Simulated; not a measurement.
Reactions of C3H7BO, SMILES `C=COBC`.

Gas-phase electronic energies from the program, PBE0-D4/def2-TZVP geometries. CCSD(T)/CBS is the MP2 limit (def2-TZVPP, def2-QZVPP) plus CCSD(T) − MP2 in def2-TZVPP, frozen cores. def2 core potentials past Kr. For Ge, In outer-core shells are correlated without core-valence functions, which leaves a few kJ/mol of doubt a bond. Scalar relativity is left out up to krypton. Each species was taken in one conformer, which may not be the lowest.

Task: Order these by ΔE at CCSD(T)/CBS, lowest first. (Best estimate.)
A. `C=COBC` + `C[O][AlH][SH]` → `C=COB(C)S` + `C[O][AlH2]`
B. `C=COBC` + `OC[SiH2]Cl` → `CB[SiH2]Cl` + `C=COCO`
C. `C=COBC` + `CC[CH](F)[AlH2]` → `CB[CH](F)[AlH2]` + `C=COCC`
D. `C=COBC` → `BC1(O)CC1`
E. `C=COBC` + `BCOC` → `CBCOC` + `BOC=C`
F. `C=COBC` + `C[O][In]([OH])[SH]` → `C[O][In]([SH])[O]C` + `BOC=C`
G. `C=COBC` + `CCC#CCCC` → `CBC#CCC` + `C=COCCC`
H. `C=COBC` + `[OH][GeH2][SiH](O)O` → `CO[SiH](O)[GeH2][OH]` + `BOC=C`

Result: E (-14.3 kJ/mol), A (+40.5 kJ/mol), H (+95.7 kJ/mol), F (+105.1 kJ/mol), G (+115.7 kJ/mol), C (+129.7 kJ/mol), B (+183.2 kJ/mol), D (+193.5 kJ/mol).

Largest T1 diagnostic: 0.016, for `C[O][In]([OH])[SH]`.

Wall times of runs on species here: PBE0-D4/def2-TZVP vibrational analysis (8 runs), 27 s to 3 min each. They ran on 2 to 4 threads of various AMD EPYC and Arm Neoverse processors (where recorded), plus one NVIDIA H100 GPU for one of the runs. Some shared hosts and GPUs; development build.
